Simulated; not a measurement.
Reactions of H$_{4}$O$_{2}$SiSn, SMILES `[OH][Sn][O][SiH3]`.

Computed with an electronic-structure code on PBE0-D4/def2-TZVP structures; ΔE is electronic, products minus reactants. CCSD(T)/CBS is the MP2 limit (def2-TZVPP, def2-QZVPP) plus CCSD(T) − MP2 in def2-TZVPP, frozen cores. This one scheme is used for every species. Elements past krypton have def2 core potentials. For Br, Ge, Sn outer-core shells are correlated without core-valence functions, which leaves a few kJ/mol of doubt a bond. Scalar relativity is left out up to krypton. One conformer a species, not always the lowest.

Question: Order these by ΔE at CCSD(T)/CBS, lowest first. (Best estimate.)
A. `[OH][Sn][O][SiH3]` + `COB(O)Br` → `[OH][Sn][Br]` + `COB(O)O[SiH3]`
B. `[OH][Sn][O][SiH3]` + `FC(F)[SiH3]` → `[F][Sn][O][SiH3]` + `OC(F)[SiH3]`
C. `[OH][Sn][O][SiH3]` + `COCN` → `NCO[SiH3]` + `C[O][Sn][OH]`
D. `[OH][Sn][O][SiH3]` + `FC[SiH2]F` → `F[SiH2]C(F)[SiH3]` + `[OH][Sn][OH]`
E. `[OH][Sn][O][SiH3]` + `CNC` → `C[N](C)[Sn][OH]` + `O[SiH3]`
F. `[OH][Sn][O][SiH3]` + `[CH3][Ge][OH]` → `[CH3][Ge][O][SiH3]` + `[OH][Sn][OH]`

Answer: A (-20.9 kcal/mol), B (-11.1 kcal/mol), F (+1.8 kcal/mol), C (+9.0 kcal/mol), E (+12.1 kcal/mol), D (+28.3 kcal/mol).

Largest T1 diagnostic: 0.018, for `[OH][Sn][OH]`.

Wall times of runs on species here: PBE0-D4/def2-TZVP vibrational analysis (14 runs), 22 s to 7.9 min each. They ran on 2 to 4 threads of various AMD EPYC and Arm Neoverse processors (where recorded). Some shared hosts; development build.
